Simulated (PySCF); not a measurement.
[PySCF 2.14.0 with density-fitted response routines: shieldings: GIAO PBE0/pcSseg-1; geometry: PBE0-D3(BJ)/def2-SVP; no solvent model; no relativistic terms; one conformer; equivalent nuclei averaged]

Chemical shifts δ = σref − σ; ¹H (31.27 ppm) and ¹³C (184.41 ppm) vs TMS, all at this level. Carbons bonded to boron are broad in practice. Shifts are as computed. Against solution values, carbons near 30 ppm lie about +2 ppm off and those near 130 ppm about +5 ppm; carbons on S a further +3 ppm, Br a further +13 ppm. Of 1211 compounds with measured shifts, 218 miss one by over three times the rms of a fit or turn the order of signals round; such compounds aren't used in these exercises. Spin–orbit coupling, which shields carbons bonded to Br, is absent.

(1) Order these molecules by the shift of their most deshielded carbon-bound hydrogen, lowest δ first.
A. CCB(CC)CC
B. FCC1=CC1
C. FC1=CCC1

(2) Order these molecules by the shift of their most shielded carbon-bound hydrogen, lowest δ first.
A. CCB(CC)CC
B. FC1=CCC1
C. FCC1=CC1

(3) How many ¹³C and ¹H signals does each give (equivalence by symmetry and fast rotation, but not about amide C–N or C=N bonds)? `FC(F)(F)SC([SiH3])([SiH3])[SiH3]`, `CCB(CC)CC`, `FC1=CCC1`, `FCC1=CC1`, `FC(F)(Br)Br`

Results:

(1) A (1.17 ppm, hydrogen on an sp3 CH2 bonded to B), C (4.84 ppm, hydrogen on an alkene CH), B (7.01 ppm, hydrogen on an alkene CH).

(2) A (0.91 ppm, hydrogen on a methyl carbon), C (1.28 ppm, hydrogen on a three-membered-ring carbon), B (2.04 ppm, hydrogen on an allylic sp3 CH2).

(3) FC(F)(F)SC([SiH3])([SiH3])[SiH3]: 2 C, 1 H; CCB(CC)CC: 2 C, 2 H; FC1=CCC1: 4 C, 3 H; FCC1=CC1: 4 C, 3 H; FC(F)(Br)Br: 1 C, 0 H.

Timing: 5 timed runs behind this (PBE0/pcSseg-1 NMR shielding; inputs of 5 to 22 atoms) needed 5.3 to 86 s of wall time each (median 20 s), on one thread of Arm Neoverse N1 (where recorded). Some hosts were shared, so the times are rough.
